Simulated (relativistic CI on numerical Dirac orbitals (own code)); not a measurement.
Calculated at this level of theory: Dirac-Coulomb-Breit CI, orbitals from a KLI potential per configuration, QED by a radiative potential, unscaled Slater integrals (own radial code, finite nucleus).

The strongest absorption lines from the ground level of an ion, among the configurations computed and to levels below about 2340 eV (vacuum wavelength in nm, gf): 0.95245 (0.13), 1.1882 (0.61), 1.2943 (0.045), 1.3665 (0.58), 1.4455 (0.48), 3.2261 (4.3), 3.9652 (0.29), 4.4627 (8.1e-05).

(1) Which ion is it?
A. Pa⁴⁷⁺
B. Es⁵³⁺
C. Pa⁴⁵⁺
D. Bi³⁷⁺

Results:

(1) C. Pa⁴⁵⁺ has 46 electrons and the ground level 4s2.4p6.4d10 1S_0; the strongest line goes to 4s2.4p6.4d9.4f 1P°_1. The pattern of lines fixes the number of electrons, and along that sequence the line energies rise steadily with the charge (about as its square where n changes within one kind of shell, about linearly where n is kept but much faster in heavy ions where fine structure, which grows about as Z⁴, sets the gap, and irregularly where shells cross), which fixes Z. Configurations outside the model, such as inner-shell arrays, can give stronger lines. At this charge energies of transitions that change n are usually good to better than 1 %, and those within a shell (Δn = 0) to a few per cent.

LS names give the leading component of a level, which can be under half, so a name can repeat, a term be missing and a line seem to break the LS rules.

The run behind this took 3.2 s of wall time on one thread of Arm Neoverse N1. The host was shared, so the time is rough.
